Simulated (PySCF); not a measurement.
Where the electron goes

[Cu(C2H2)2]+, C4H4Cu (charge +1 and singlet state).
Structure used (PBE0-D3(BJ)/def2-SVP), in Å, numbered top down from 1:
```xyz
9
C4H4Cu angstrom
Cu     0.0153   -0.0100   -0.0030
C     -0.1528    0.5253    1.9980
C      0.1977   -0.6513    1.9698
H     -0.4568    1.5453    2.2068
H      0.5025   -1.6803    2.1276
C      0.5945    0.2270   -1.9870
C     -0.5802   -0.1313   -1.9914
H      1.6175    0.5392   -2.1675
H     -1.6050   -0.4334   -2.1790
```

The calculation used TDDFT wB97X-D/def2-SVPD, vertical, gas phase, core orbitals frozen in the response (PySCF 2.14.0, density-fitted response routines).

Kohn–Sham orbitals with the atoms that hold most of them (Löwdin shares over 4%, at most four atoms):

| orbital | ε (eV) | atoms |
| --- | --- | --- |
| LUMO+2 | -3.01 | C7 21%, C6 21%, C2 21%, C3 21% |
| LUMO+1 | -4.37 | Cu1 23%, C3 19%, C2 19%, C6 14% |
| LUMO | -4.39 | Cu1 23%, C7 19%, C6 19%, C3 14% |
| HOMO | -15.67 | Cu1 38%, C7 18%, C6 18%, C3 10% |
| HOMO-1 | -15.67 | Cu1 38%, C3 18%, C2 18%, C6 10% |
| HOMO-2 | -15.72 | Cu1 73%, C2 6%, C6 6%, C7 6% |
| HOMO-3 | -16.38 | Cu1 77%, C3 6%, C2 6%, C7 6% |

Within 0.005 eV of a neighbour in this list lie HOMO-1/HOMO (point group found: D2d); within a degenerate set the shares of single atoms can hang on how the components are chosen.

How does S1 compare with the orbital gap of 11.28 eV?

S1 is at 5.44 eV (f = 0.0000), 5.84 eV below the gap, made of HOMO-1/HOMO→LUMO (≥46%), HOMO-1/HOMO→LUMO+1 (≥46%). 

For S1 the Löwdin share of copper is 38% in HOMO-1 and 23% in LUMO.

Next come S2 at 5.52 eV (f 0.0000), HOMO-1/HOMO→LUMO (49%), HOMO-1/HOMO→LUMO+1 (48%); S3 at 5.83 eV (f 0.021), HOMO-2→LUMO (86%); S4 at 5.84 eV (f 0.021), HOMO-2→LUMO+1 (86%); S5 at 6.27 eV (f 0.0017), HOMO-3→LUMO (81%), HOMO-4→LUMO+1 (8%).

Orbitals of the list HOMO-3 to LUMO+2 that lie within 0.01 eV of each other are written together with a slash and their weights summed (≥ marks a lower bound); for degenerate orbitals outside that list single weights are arbitrary.

Hardware: one thread, Arm Neoverse V1 (aarch64), no GPU (shared host). Cost: 1.8 min (with the writing of density and orbital grids), 0.70 GiB resident at most.
